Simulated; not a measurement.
The numbers below are computed, except where a source is named.
Species: neutral astatine. Configuration: [Hg] 6p5. Code: a radial shooting solver on a logarithmic mesh with Libxc functionals. Model: Dirac Kohn-Sham, PW91, spin-unpolarised, spherical densities, finite nucleus; open shells fill j = l - 1/2 first; Fermi nuclear charge, rms radius 5.5391 fm.

Spin-orbit splittings of the eigenvalues, e(l+1/2) - e(l-1/2), with zeta = 2 splitting/(2l+1) and mean radii in bohr:

| shell | occ. | splitting (eV) | zeta (eV) | <r> j=l-1/2 | <r> j=l+1/2 |
|---|---|---|---|---|---|
| 2p | 6 | 2600 | 1734 | 0.05196 | 0.06125 |
| 3p | 6 | 586.2 | 390.8 | 0.1559 | 0.1728 |
| 3d | 10 | 123.3 | 49.31 | 0.1498 | 0.1548 |
| 4p | 6 | 146.4 | 97.60 | 0.3632 | 0.3983 |
| 4d | 10 | 27.30 | 10.92 | 0.4000 | 0.4110 |
| 4f | 14 | 6.496 | 1.856 | 0.4149 | 0.4208 |
| 5p | 6 | 29.84 | 19.89 | 0.8347 | 0.9205 |
| 5d | 10 | 3.914 | 1.565 | 1.103 | 1.141 |
| 6p | 5 | 2.948 | 1.965 | 2.380 | 2.769 |

Time and hardware: the calculation behind this needed 0.27 s on one thread (processor not recorded).
